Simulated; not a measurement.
Results of a calculation; reference values are marked as such.
Species: Tb3+. Configuration: [Kr] 4d10 4f(5/2: 6, 7/2: 3) 5s2 5p(1/2: 2, 3/2: 3) (not the ground configuration). Level of theory: Dirac Kohn-Sham, BLYP, spin-unpolarised, spherical densities, finite nucleus; Fermi nuclear charge, rms radius 5.06 fm (a radial shooting solver on a logarithmic mesh with Libxc functionals).

Unscreened Slater integrals over Kohn-Sham orbitals (eV). Large and small components are both included.

F0(4f7/2,4f7/2): 29.171
F2(4f7/2,4f7/2): 13.499
F4(4f7/2,4f7/2): 8.3973
F6(4f7/2,4f7/2): 6.0210
F0(4f7/2,4f5/2): 29.390
F2(4f7/2,4f5/2): 13.611
F4(4f7/2,4f5/2): 8.4698
G2(4f7/2,4f5/2): 13.581
G4(4f7/2,4f5/2): 8.4519
G6(4f7/2,4f5/2): 6.0611
F0(4f7/2,5p3/2): 18.779
F2(4f7/2,5p3/2): 6.5602
G2(4f7/2,5p3/2): 3.5999
G4(4f7/2,5p3/2): 2.7386
F0(4f7/2,5p1/2): 19.704
G4(4f7/2,5p1/2): 3.1208
F0(4f5/2,4f5/2): 29.613
F2(4f5/2,4f5/2): 13.728
F4(4f5/2,4f5/2): 8.5450
F0(4f5/2,5p3/2): 18.838
F2(4f5/2,5p3/2): 6.5122
G2(4f5/2,5p3/2): 3.5168
G4(4f5/2,5p3/2): 2.6852
F0(4f5/2,5p1/2): 19.771
G2(4f5/2,5p1/2): 4.0626
F0(5p3/2,5p3/2): 15.772
F2(5p3/2,5p3/2): 8.5136
F0(5p3/2,5p1/2): 16.230
G2(5p3/2,5p1/2): 8.6651
F0(5p1/2,5p1/2): 16.746

The run behind this took 0.16 s (wall time) on one thread (processor not recorded).
